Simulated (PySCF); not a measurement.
A side-by-side comparison of computed properties.

First species: C2H7NSi2.
Atom-mapped SMILES: `[NH2:1][SiH2:2][C:3]#[C:4][SiH3:5]` (hydrogens: H6, H7 on N1; H8, H9 on Si2; H10, H11, H12 on Si5)

Geometry (GFN2-xTB, Å), atoms numbered from 1 in this order:
```xyz
12
C2H7NSi2 angstrom
N     -2.6629    1.0858    0.2941
Si    -1.9195   -0.4266   -0.0761
C     -0.0589   -0.4001   -0.0568
C      1.1516   -0.3485   -0.0348
Si     2.9980   -0.2864   -0.0072
H     -2.5790    1.8438   -0.3639
H     -2.5899    1.4452    1.2322
H     -2.3741   -1.3517    0.9635
H     -2.3554   -0.7560   -1.4340
H      3.4320    0.0736    1.3465
H      3.5149   -1.6071   -0.3772
H      3.4444    0.7273   -0.9684
```

Second species: C5H6O3Si.
InChI=1S/C5H6O3Si/c6-2-3-1-4(7)9-5(3)8/h2-3H,1,9H2/t3-/m1/s1

Levels: CAM-B3LYP/def2-SVPD for HOMO energy, LUMO energy, HOMO–LUMO gap and static isotropic polarisability; TDDFT CAM-B3LYP/def2-SVPD for lowest singlet excitation; TDA CAM-B3LYP/def2-SVPD for lowest triplet excitation (Tamm–Dancoff). Geometries: GFN2-xTB. Each structure is a single optimised conformer of the isolated species, non-relativistic unless stated; the electronic structure was computed with PySCF and density fitting.

Dipoles, sizes and rotational constants follow the conformer. The torsions of the flexible species, by atom-mapped SMILES:
- `[NH2:1][SiH2:2][C:3]#[C:4][SiH3:5]`: H–N1–Si2–C3 69°, H–N1–Si2–C3 -69°

The conformers of `O=C[C@H]1CC(=O)[SiH2]C1=O` aren't listed.

Values for the first species:

* HOMO energy: -9.04 eV
* LUMO energy: 0.40 eV
* HOMO–LUMO gap: 9.44 eV
* Lowest singlet excitation: 5.59 eV
* Lowest triplet excitation (Tamm–Dancoff): 4.68 eV
* Static isotropic polarisability: 86.3 au

(1) Estimate the same properties for the second species, and the change in each.

## Answers

(1) 
| property | first | second | second less first |
| --- | --- | --- | --- |
| HOMO energy | -9.04 eV | -8.28 eV | +0.76 eV |
| LUMO energy | 0.40 eV | -1.22 eV | -1.62 eV |
| HOMO–LUMO gap | 9.44 eV | 7.06 eV | -2.38 eV |
| lowest singlet excitation | 5.59 eV | 3.15 eV | -2.44 eV |
| lowest triplet excitation (Tamm–Dancoff) | 4.68 eV | 2.60 eV | -2.08 eV |
| static isotropic polarisability | 86.3 au | 87.4 au | +1.1 au |

On the first: The 8 singlets span 5.59 to 7.71 eV, and their oscillator strengths add up to 0.17. The polarisability is 12.78 Å³ as a volume (1 au = 0.148185 Å³), or 1.60 au for each of the 54 electrons.

On the second: The vertical singlet–triplet gap S1 − T1 is 0.55 eV (TDDFT singlet less Tamm–Dancoff triplet; S1: HOMO→LUMO, weight 0.64; T1: HOMO→LUMO, weight 0.56). In wavenumbers S1 is 25400 cm⁻¹ (1 eV = 8065.54 cm⁻¹).

Cost: of two timed runs behind this (TDDFT CAM-B3LYP/def2-SVPD; inputs of 12 to 15 atoms), the shorter needed 37 s of wall time and the longer 2.6 min, on one thread of Arm Neoverse N1 or Intel Xeon at 2.5 GHz. The hosts were shared with other jobs.
